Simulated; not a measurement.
Rn2+, configuration [Hg] 6p4.

All-electron calculation, scalar-relativistic Kohn-Sham, SOGGA, spin-unpolarised, spherical densities, point nucleus. Program: a radial shooting solver on a logarithmic mesh with Libxc functionals.

Energy parts (hartree):
part                       energy
total                 -23548.6899
kinetic                27025.4663
electron-nucleus      -59051.2018
Hartree                 8889.2580
exchange-correlation    -412.2125

Orbitals (lengths in bohr, moments of r in powers of bohr; <r^-3> diverges for s and p1/2; r(90%) holds 90 % of the orbital's charge):
orbital	occ.	eigenvalue (hartree)	r(90%)	<r^4>	<r^-3>	<r>
1s	2	-3624.942	0.0277	2.778e-07	-	0.01503
2s	2	-660.6896	0.0985	0.00003929	-	0.06323
2p	6	-560.1642	0.0948	0.00003377	35850	0.05801
3s	2	-162.5791	0.239	0.001398	-	0.1631
3p	6	-134.1687	0.248	0.001600	8471	0.1660
3d	10	-107.0028	0.233	0.001229	994.8	0.1506
4s	2	-39.30430	0.510	0.02955	-	0.3566
4p	6	-30.00587	0.552	0.04016	2142	0.3818
4d	10	-19.81034	0.592	0.05231	225.4	0.3988
4f	14	-8.69522	0.639	0.07190	47.99	0.4072
5s	2	-8.13899	1.09	0.6188	-	0.7684
5p	6	-5.42266	1.25	1.054	447.4	0.8703
5d	10	-2.42420	1.58	2.740	34.70	1.073
6s	2	-1.48907	2.58	19.26	-	1.805
6p	4	-0.91558	3.24	47.44	59.65	2.241

The highest occupied level is 6p at -24.914 eV. For comparison, the ionisation energy in NIST's Atomic Spectra Database is 29 eV (semi-empirical). In exact Kohn-Sham theory the highest level is minus the ionisation energy, but local and semilocal functionals leave it too shallow, through self-interaction and a potential that decays too fast; potentials with the right tail come closer. Summed over all electrons, <r^2> = 55.86 bohr^2, which gives a Langevin (diamagnetic) susceptibility term of -44.2 x 10^-6 cm^3/mol. The density falls to 0.001 e/bohr^3 at r = 4.00 bohr.

Beside tabulated values, note that spin-unpolarised runs miss the spin-polarisation part of the exchange energy of open shells, and scalar-relativistic runs lack spin-orbit coupling.

Timing: the run behind this took 0.18 s on one thread (processor not recorded).
